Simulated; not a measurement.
Program: an electronic-structure code. Geometries: PBE0-D4/def2-TZVP. ΔE: electronic, gas phase. CBS: MP2 limit from def2 TZ/QZ plus the TZ coupled-cluster correction, frozen cores. This one scheme is used for every species. DFT in def2-TZVPP. B3LYP here is the variant with VWN-RPA as its local correlation; programs differ in this. Each species was taken in one conformer, which may not be the lowest.

`C=C([SiH3])S` + `O[Si](F)(Cl)O[SiH3]` → `F[Si](Cl)(O[SiH3])O[SiH3]` + `C=CS`  (ligand exchange at the Si–C bond)

`C=C([SiH3])S`:

Z-matrix (Å, degrees):
```
Si
C 1 1.875
H 1 1.486 2 110.3
H 1 1.486 2 110.3 3 -119.6
H 1 1.484 2 107.7 3 120.2
S 2 1.752 1 115.0 3 59.6
C 2 1.334 1 120.2 3 -120.5
H 6 1.346 2 97.9 1 179.9
H 7 1.084 2 120.6 1 0.0
H 7 1.087 2 122.6 1 -180.0
```

`O[Si](F)(Cl)O[SiH3]`:

Cartesian coordinates in Å:
```
O -0.418 0.421 -2.456
Si -0.584 0.753 -0.885
F -2.113 0.926 -0.514
Cl 0.334 2.521 -0.541
O 0.018 -0.413 0.039
Si 0.706 -0.839 1.472
H -0.667 -0.449 -2.770
H 1.209 -2.225 1.325
H 1.825 0.084 1.782
H -0.311 -0.779 2.550
```

`F[Si](Cl)(O[SiH3])O[SiH3]`:

```xyz
13

F     1.322    1.827   -1.083
Si    0.585    0.499   -0.656
Cl    0.491   -0.698   -2.295
O     1.439   -0.196    0.500
Si    1.956   -1.542    1.288
O    -0.888    0.854   -0.144
Si   -2.463    1.190   -0.478
H     2.325   -2.586    0.300
H     3.135   -1.164    2.100
H     0.871   -2.043    2.167
H    -3.234    0.998    0.773
H    -2.581    2.594   -0.940
H    -2.957    0.268   -1.530
```

`C=CS`:

Z-matrix (Å, degrees):
```
C
C 1 1.327
H 1 1.082 2 120.2
H 1 1.084 2 122.3 3 -180.0
S 2 1.751 1 123.6 3 179.8
H 2 1.084 1 120.9 3 -0.0
H 5 1.340 2 96.7 1 179.1
```

| level | ΔE (kJ/mol) | difference from CCSD(T)/CBS |
| --- | --- | --- |
| r2SCAN-D4 | -102.6 | 1.8 |
| PBE0-D4 | -96.9 | 7.5 |
| B3LYP-D4 | -108.3 | -3.9 |
| B2PLYP | -108.2 | -3.8 |
| PBE | -90.5 | 13.9 |
| PBE0 | -97.3 | 7.1 |
| SCS-MP2/def2-TZVPP | -108.2 | -3.8 |
| CCSD/def2-TZVPP | -108.6 | -4.2 |
| SCS-MP2/def2-QZVPP | -109.4 | -5.0 |
| HF/CBS(def2) | -134.1 | -29.7 |
| CCSD(T)/CBS | -104.4 | 0 |

Largest T1 diagnostic among the species: 0.012.

In def2-TZVPP, CCSD(T) changes the Hartree–Fock value by +27.3 kJ/mol (the triples alone add +4.9 kJ/mol) and MP2 changes it by +29.1 kJ/mol. From PBE to PBE0 (25 % exact exchange), in def2-TZVPP and without D4, ΔE moves by −6.7 kJ/mol.

CCSD(T)/CBS has its own doubt, a few kJ/mol and more with outer-core shells, so smaller differences from it don't rank the levels.

Wall-clock times of runs on species here (7 to 13 atoms): PBE0-D4/def2-TZVPP single point (4 runs), 0.75 to 11 s each on 2 to 4 threads, plus one NVIDIA H100 GPU for 2 of the runs; r2SCAN-D4/def2-TZVPP single point (4 runs), 1.1 to 11 s each on 2 to 4 threads, plus one NVIDIA H100 GPU for 2 of the runs; PBE0-D4/def2-TZVP relaxation (4 runs), 4.5 s to 4.3 min each on 2 to 4 threads, plus one NVIDIA H100 GPU for 2 of the runs; CCSD(T)/def2-QZVPP single point, 5.6 min on 4 threads. They ran on various AMD EPYC, Arm Neoverse and Intel Xeon processors. The hosts and some GPUs were shared, so the times are rough. The program was a development build.
